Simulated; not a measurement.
Gas-phase electronic energies from the program, PBE0-D4/def2-TZVP geometries. CBS: MP2 limit from def2 TZ/QZ plus the TZ coupled-cluster correction, frozen cores. This one scheme is used for every species. For Ge outer-core shells are correlated without core-valence functions, which leaves a few kJ/mol of doubt a bond. Scalar relativity is left out up to krypton. Each species was taken in one conformer, which may not be the lowest.

Reaction (formal exchange of groups at a Ge–Cl bond): `[CH3][GeH]([SH])[Cl]` + SiH₄ → `[CH3][GeH]([SiH3])[SH]` + HCl

`[CH3][GeH]([SH])[Cl]`:

```xyz
9

C    -1.025    0.491   -0.504
Ge    0.396    0.015    0.724
S     2.309   -0.372   -0.317
Cl   -0.256   -1.772    1.758
H    -0.752    1.396   -1.049
H    -1.947    0.661    0.053
H    -1.183   -0.323   -1.212
H     0.711    1.058    1.802
H     1.748   -1.154   -1.255
```

SiH₄:

Z-matrix (Å, degrees):
```
Si
H 1 1.485
H 1 1.485 2 109.5
H 1 1.485 2 109.5 3 -120.0
H 1 1.485 2 109.5 3 120.0
```

`[CH3][GeH]([SiH3])[SH]`:

Z-matrix (Å, degrees):
```
C
Ge 1 1.952
H 1 1.090 2 110.1
H 1 1.091 2 110.0 3 -120.0
H 1 1.091 2 109.9 3 120.1
Si 2 2.383 1 113.5 3 56.2
S 2 2.241 1 104.6 3 -61.1
H 2 1.545 1 110.2 3 -177.9
H 6 1.487 2 109.3 1 -51.4
H 6 1.489 2 111.3 1 69.1
H 6 1.487 2 109.4 1 -170.7
H 7 1.343 2 95.0 1 178.4
```

HCl:

```xyz
2

Cl    0.070    0.369   -0.518
H    -0.070   -0.369    0.518
```

```json
{"species": "`[CH3][GeH]([SH])[Cl]`", "HF/def2-TZVPP energy (Eh)": "-2973.30478"}
{"species": "SiH₄", "HF/def2-TZVPP energy (Eh)": "-291.25838"}
{"species": "`[CH3][GeH]([SiH3])[SH]`", "HF/def2-TZVPP energy (Eh)": "-2804.42920"}
{"species": "HCl", "HF/def2-TZVPP energy (Eh)": "-460.09908"}
```

Task: Work out ΔE.

Result: ΔE = (-2804.42920) + (-460.09908) − (-2973.30478) − (-291.25838) = 0.03488 Eh = +91.6 kJ/mol. CCSD(T)/CBS gives +66.2 kJ/mol.

Largest T1 diagnostic among the species: 0.011.

In def2-TZVPP, CCSD(T) changes the Hartree–Fock value by −24.0 kJ/mol (the triples alone add −1.4 kJ/mol) and MP2 changes it by −18.5 kJ/mol. From PBE to PBE0 (25 % exact exchange), in def2-TZVPP and without D4, ΔE moves by +3.5 kJ/mol. The D4 term adds −3.5 kJ/mol with B3LYP and −2.3 kJ/mol with PBE0; it sums over pairs of atoms, weighted by their polarisabilities, and B3LYP, whose exchange is more repulsive, gets the larger term.

B3LYP here is the variant with VWN-RPA as its local correlation; programs differ in this.

Wall times of runs on species here (2 to 12 atoms): CCSD(T)/def2-TZVPP single point (4 runs), 0.25 s to 3.3 min each on 2 to 4 threads, plus one NVIDIA H100 GPU for one of the runs; PBE0-D4/def2-TZVPP single point (4 runs), 0.2 to 4.9 s each on 2 to 4 threads; PBE0-D4/def2-TZVP relaxation (4 runs), 0.65 to 35 s each on 2 to 4 threads, plus one NVIDIA H100 GPU for one of the runs; PBE0-D4/def2-TZVP vibrational analysis (3 runs), 1.5 to 33 s each on 2 threads, plus one NVIDIA H100 GPU for one of the runs. They ran on AMD EPYC 7R13 or AMD EPYC 7R43 (where recorded). Some hosts and some GPUs were shared, and the program was a development build.
